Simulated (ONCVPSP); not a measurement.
Pseudopotential generation for Al: ONCV, PBE, fully relativistic.

The input file (ONCVPSP 4.0.1):

```
# ATOM AND REFERENCE CONFIGURATION
# atsym  z   nc   nv     iexc    psfile
  Al 13.00    3    2        4      upf
#
#   n    l    f
    1    0    2.00
    2    0    2.00
    2    1    6.00
    3    0    2.00
    3    1    1.00
#
# PSEUDOPOTENTIAL AND OPTIMIZATION
# lmax
    1
#
#   l,   rc,      ep,       ncon, nbas, qcut
    0    1.75    0.00    4    7    3.30
    1    2.85    0.00    3    7    2.90
#
# LOCAL POTENTIAL
# lloc, lpopt,  rc(5),   dvloc0
    4    5    1.10    0.00
#
# VANDERBILT-KLEINMAN-BYLANDER PROJECTORs
# l, nproj, debl
    0    2    1.20
    1    2    3.80
#
# MODEL CORE CHARGE
# icmod, fcfact, rcfact
    0    0.00    0.00
#
# LOG DERIVATIVE ANALYSIS
# epsh1, epsh2, depsh
   -2.00    5.00    0.02
#
# OUTPUT GRID
# rlmax, drl
    6.00    0.01
#
# TEST CONFIGURATIONS
# ncnf
    4
# nvcnf
#   n    l    f
    2
    3    0    2.00
    3    1    0.00
#
    2
    3    0    1.00
    3    1    0.00
#
    2
    3    0    2.00
    3    1    0.50
#
    2
    3    0    0.00
    3    1    3.00
#
```

Command:

```bash
oncvpspr.x < Al.dat > Al.out
```

Resulting log (shortened: citation, most of the input echo, consistency checks and plot data are left out):

```
ONCVPSP  (Optimized Norm-Conservinng Vanderbilt PSeudopotential)
relativistic version 4.0.1

#   n    l    f        energy (Ha)
    1    0    2.00    -5.5529921D+01
    2    0    2.00    -3.9746901D+00
    2    1    6.00    -2.5536113D+00    -2.5698286D+00
    3    0    2.00    -2.8490505D-01
    3    1    1.00    -9.9464829D-02    -1.0006443D-01

Reference configufation results
  iterations    25
  all-electron total energy (Ha)   -2.42684909D+02

Begin loop to  construct optimized pseudo wave functions
and semi-local pseudopoentials for all angular momenta

   Wellstate for l =  0  n =  4 kap= -1
     eigenvalue =   0.9151
     asymptotic potential =   1.4151
     half-point radius =  3.5236

Calculating optimized projector #   1

 for l=   0

    Fraction of norm inside rc  0.213557
    Optimizing pswf for qcut=   3.30 a_B^-1,  ecut=   5.45 Ha
    Residual kinetic energy error=  1.04D-03 Ha

    Energy error per electron        Cutoff
         Ha          eV             Ha
         0.01000     0.27211        3.34
         0.00100     0.02721        5.50
         0.00010     0.00272       13.02
         0.00001     0.00027       27.29

Calculating optimized projector #   2

 for l=   0

    Fraction of norm inside rc  0.202740
    Optimizing pswf for qcut=   3.30 a_B^-1,  ecut=   5.45 Ha
    Residual kinetic energy error=  8.56D-03 Ha

    Energy error per electron        Cutoff
         Ha          eV             Ha
         0.01000     0.27211        5.44
         0.00100     0.02721       41.85
         0.00010     0.00272       55.75
         0.00001     0.00027       65.88

   Wellstate for l =  1  n =  7 kap= -2
     eigenvalue =   3.7005
     asymptotic potential =   4.2005
     half-point radius =  5.1501

Calculating optimized projector #   1

 for l=   1

    Fraction of norm inside rc  0.405856
    Optimizing pswf for qcut=   2.90 a_B^-1,  ecut=   4.21 Ha
    Residual kinetic energy error=  2.07D-06 Ha

    Energy error per electron        Cutoff
         Ha          eV             Ha
         0.01000     0.27211        1.28
         0.00100     0.02721        2.05
         0.00010     0.00272        2.69
         0.00001     0.00027        3.59

Calculating optimized projector #   2

 for l=   1

    Fraction of norm inside rc  0.155202
    Optimizing pswf for qcut=   2.90 a_B^-1,  ecut=   4.21 Ha
    Residual kinetic energy error=  2.82D-01 Ha

    Energy error per electron        Cutoff
         Ha          eV             Ha
         0.01000     0.27211        6.26
         0.00100     0.02721        8.89
         0.00010     0.00272       22.85
         0.00001     0.00027       28.87

   Wellstate for l =  1  n =  7 kap=  1
     eigenvalue =   3.6999

Calculating optimized projector #   1

 for l=   1

    Fraction of norm inside rc  0.408270
    Optimizing pswf for qcut=   2.90 a_B^-1,  ecut=   4.21 Ha
    Residual kinetic energy error=  1.91D-06 Ha

    Energy error per electron        Cutoff
         Ha          eV             Ha
         0.01000     0.27211        1.29
         0.00100     0.02721        2.07
         0.00010     0.00272        2.72
         0.00001     0.00027        3.61

Calculating optimized projector #   2

 for l=   1

    Fraction of norm inside rc  0.155330
    Optimizing pswf for qcut=   2.90 a_B^-1,  ecut=   4.21 Ha
    Residual kinetic energy error=  2.85D-01 Ha

    Energy error per electron        Cutoff
         Ha          eV             Ha
         0.01000     0.27211        6.26
         0.00100     0.02721        8.93
         0.00010     0.00272       23.09
         0.00001     0.00027       29.99

Construct Vanderbilt / Kleinmman-Bylander projectors

B matrix Hermiticity error, ll=  0  kap= -1
   1   2    4.4170D-05

  Orthonormal projector coefficients  8.0460E+00  1.8149E+00

B matrix Hermiticity error, ll=  1  kap= -2
   1   2   -1.2260D-05

  Orthonormal projector coefficients  3.4417E+00  3.6266E-01

B matrix Hermiticity error, ll=  1  kap=  1
   1   2   -1.2384D-05

  Orthonormal projector coefficients  3.4465E+00  3.6314E-01

 Orthonormal scalar projector coefficients, l =  1
  3.4433E+00  3.6282E-01  1.7950E-05  5.4110E-08

 Orthonormal spin-orbit projector coefficients, l =  1
 -1.2424E-02  6.7542E-03  2.1930E-03 -2.6373E-05

Pseudoatom total energy   -1.937238

Diagnostic tests using Vanderbilt-Kleinman-Bylander pseudopotentials
  relativistic with J = L +/- 1/2 projectors

   l  kap   rcore       rmatch      e in        delta e    norm test   slope test

   0  -1   1.7506772   1.8038316  -0.2849050  -0.0000003   1.0000150   1.0000084
   0  -1   1.7506772   1.8038316   0.9150949   0.0000051   1.0001279   1.0001279

   1  -2   2.8591734   2.9459841  -0.0994648   0.0000027   1.0000060   1.0001422
   1   1   2.8591734   2.9459841  -0.1000644   0.0000034   1.0000066   1.0001190
   1  -2   2.8591734   2.9459841   3.7005352   0.0000320   0.9999720   0.9999720
   1   1   2.8591734   2.9459841   3.6994061   0.0000344   0.9999697   0.9999697

Diagnostic tests using Vanderbilt-Kleinman-Bylander pseudopotentials
  relativistic with scalar and spin-orbit non-local projectors

   l  kap   rcore       rmatch      e in        delta e    norm test   slope test

   0  -1   1.7506772   1.8038316  -0.2849050  -0.0000003   1.0000150   1.0000084
   0  -1   1.7506772   1.8038316   0.9150949   0.0000051   1.0001279   1.0001279

   1  -2   2.8591734   2.9459841  -0.0994648   0.0000023   1.0000055   1.0001240
   1   1   2.8591734   2.9459841  -0.1000644   0.0000029   1.0000061   1.0001013
   1  -2   2.8591734   2.9459841   3.7005352   0.0000264   0.9999731   0.9999731
   1   1   2.8591734   2.9459841   3.6994061   0.0000288   0.9999707   0.9999707

Ghost test for J = L + 1/2

 Testing for bound ghosts
   n   l    E NL Schr. Eq   E Basis Diag.   E Cutoff

   1   0       -0.284905       -0.268313     60.64

   2   1       -0.099462       -0.096364     27.04

 Testing for highly-localized positive-energy ghosts
       l    <radius>/rc     E Basis Diag.   E Cutoff

       0        0.382505        2.311198     60.64  WARNING - GHOST(+)

Ghost test for J = L - 1/2

 Testing for bound ghosts
   n   l    E NL Schr. Eq   E Basis Diag.   E Cutoff

   1   0       -0.284905       -0.268313     60.64

   2   1       -0.100061       -0.097007     27.04

 Testing for highly-localized positive-energy ghosts
       l    <radius>/rc     E Basis Diag.   E Cutoff

       0        0.382505        2.311198     60.64  WARNING - GHOST(+)

Test configuration 0

   n   l kap    f        eae           eps        diff
   1   0  -1  2.0000  -55.52992096
   2   0  -1  2.0000   -3.97469007
   2   1  -2  4.0000   -2.55361134
   2   1   1  2.0000   -2.56982857
   3   0  -1  2.0000   -0.28490505   -0.28490538   -3.35E-07
   3   1  -2  0.6667   -0.09946483   -0.09946210    2.73E-06
   3   1   1  0.3333   -0.10006443   -0.10006108    3.36E-06

    Total energies and differences
      AE_ref= -2.42684909E+02  AE_tst= -2.42684909E+02  dif=  0.00E+00
      PS_ref= -1.93723774E+00  PS_tst= -1.93723774E+00  dif=  2.89E-15
      PSP excitation error= -2.89E-15

Test configuration 1

   n   l kap    f        eae           eps        diff
   1   0  -1  2.0000  -55.84186053
   2   0  -1  2.0000   -4.28107682
   2   1  -2  4.0000   -2.86041091
   2   1   1  2.0000   -2.87665020
   3   0  -1  2.0000   -0.54425910   -0.54465487   -3.96E-04
   3   1  -2  0.0000   -0.33241185   -0.33241185    0.00E+00
   3   1   1  0.0000   -0.33328751   -0.33328751    0.00E+00

    Total energies and differences
      AE_ref= -2.42684909E+02  AE_tst= -2.42473187E+02  dif=  2.12E-01
      PS_ref= -1.93723774E+00  PS_tst= -1.72534604E+00  dif=  2.12E-01
      PSP excitation error= -1.70E-04

Test configuration 2

   n   l kap    f        eae           eps        diff
   1   0  -1  2.0000  -56.30713714
   2   0  -1  2.0000   -4.73181537
   2   1  -2  4.0000   -3.31128660
   2   1   1  2.0000   -3.32759812
   3   0  -1  1.0000   -0.87269481   -0.86947499    3.22E-03
   3   1  -2  0.0000   -0.63177128   -0.63177128    0.00E+00
   3   1   1  0.0000   -0.63300012   -0.63300012    0.00E+00

    Total energies and differences
      AE_ref= -2.42684909E+02  AE_tst= -2.41766666E+02  dif=  9.18E-01
      PS_ref= -1.93723774E+00  PS_tst= -1.01944124E+00  dif=  9.18E-01
      PSP excitation error=  4.46E-04

Test configuration 3

   n   l kap    f        eae           eps        diff
   1   0  -1  2.0000  -55.67287569
   2   0  -1  2.0000   -4.11574607
   2   1  -2  4.0000   -2.69482857
   2   1   1  2.0000   -2.71105305
   3   0  -1  2.0000   -0.40768371   -0.40781224   -1.29E-04
   3   1  -2  0.3333   -0.20926000   -0.20939355   -1.34E-04
   3   1   1  0.1667   -0.20999207   -0.21012444   -1.32E-04

    Total energies and differences
      AE_ref= -2.42684909E+02  AE_tst= -2.42608264E+02  dif=  7.66E-02
      PS_ref= -1.93723774E+00  PS_tst= -1.86056846E+00  dif=  7.67E-02
      PSP excitation error= -2.50E-05

Test configuration 4

   n   l kap    f        eae           eps        diff
   1   0  -1  2.0000  -55.66196108
   2   0  -1  2.0000   -4.10303190
   2   1  -2  4.0000   -2.68106589
   2   1   1  2.0000   -2.69731536
   3   0  -1  0.0000   -0.34104177   -0.34104177    0.00E+00
   3   1  -2  2.0000   -0.14277811   -0.14244677    3.31E-04
   3   1   1  1.0000   -0.14350583   -0.14316199    3.44E-04

    Total energies and differences
      AE_ref= -2.42684909E+02  AE_tst= -2.42300858E+02  dif=  3.84E-01
      PS_ref= -1.93723774E+00  PS_tst= -1.55445039E+00  dif=  3.83E-01
      PSP excitation error=  1.26E-03
```

The run took about 2.8 s on one core of a shared server CPU.
